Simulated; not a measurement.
System: neodymium atom, Nd (charge 0, quintet).

Wanted: ionisation energy (to the sextet state of charge +1; each state is the SCF solution reached for its spin), in eV. Open shells are spin-unrestricted. Spin-orbit coupling is left out. In def2 rows, elements after Kr have scalar-relativistic effective core potentials. 

```json
[
 {"level": "PBE/def2-TZVP", "program": "unnamed code", "ionisation energy (eV)": "5.51"},
 {"level": "B3LYP/def2-TZVP", "program": "unnamed code", "ionisation energy (eV)": "5.59"},
 {"level": "BHLYP/def2-TZVP", "program": "unnamed code", "ionisation energy (eV)": "5.38"},
 {"level": "CAM-B3LYP/def2-TZVP", "program": "unnamed code", "ionisation energy (eV)": "5.52"},
 {"level": "wB97M-V/def2-TZVP", "program": "unnamed code", "ionisation energy (eV)": "5.58"},
 {"level": "wB97X-V/def2-TZVP", "program": "unnamed code", "ionisation energy (eV)": "5.37"}
]
```

The program is a first-principles code.
